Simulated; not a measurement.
Starting geometry of a relaxation: GeF2(CH3)2, start shape: trigonal monopyramidal, C at the apex.

```xyz
11

Ge    -0.6572     0.0000    -0.8199
C     -0.6572     0.0000     1.1619
H     -1.6847     0.0000     1.5258
H     -0.1435    -0.8898     1.5258
H     -0.1435     0.8898     1.5258
C      1.3246     0.0000    -0.8199
H      1.6885     0.0000     0.2076
H      1.6885    -0.8898    -1.3336
H      1.6885     0.8898    -1.3336
F     -1.5521     1.5499    -0.8199
F     -1.5521    -1.5499    -0.8199
```
Charge 0, spin multiplicity 1.

Calculation: PBE0/def2-TZVP, restricted.

After 9 energy evaluations the energy has fallen by 47.7 kcal/mol and the intended bonds are there, in a shape that is four-coordinate with largest angles of 121° and 108°. The end point (Cs): first-order saddle, 96i cm⁻¹. The lowest imaginary mode moves mainly H8, H9, H7. The symmetry of the start probably held the run here.
Followed downhill from there, the structure relaxes by a further 0.55 kcal/mol and now the bonds are those of the previous point, in a shape that is four-coordinate with largest angles of 121° and 108° (now against before: another conformation, C–Ge–C–H torsions 60/180° against 0/60/120/180°). The end point (C2v): minimum.

Final geometry:
```xyz
11

Ge    -0.4366    -0.0799    -0.3818
C     -0.8468     0.1130     1.4912
H     -1.9262     0.0411     1.6255
H     -0.3622    -0.6762     2.0673
H     -0.5057     1.0830     1.8548
C      1.3780    -0.0062    -1.0263
H      1.9726    -0.8003    -0.5730
H      1.3740    -0.1372    -2.1086
H      1.8255     0.9587    -0.7853
F     -1.3494     1.1190    -1.2458
F     -1.1235    -1.5825    -0.9178
```

Bonds are judged by distance (1.2 times the sum of covalent radii, 1.32 for bridging hydrogen, 1.5 where pieces are held stiffly; atoms across a flat four-ring of two O, N, S or halogen bridges, and doubly bridged s-block atoms, are not joined).
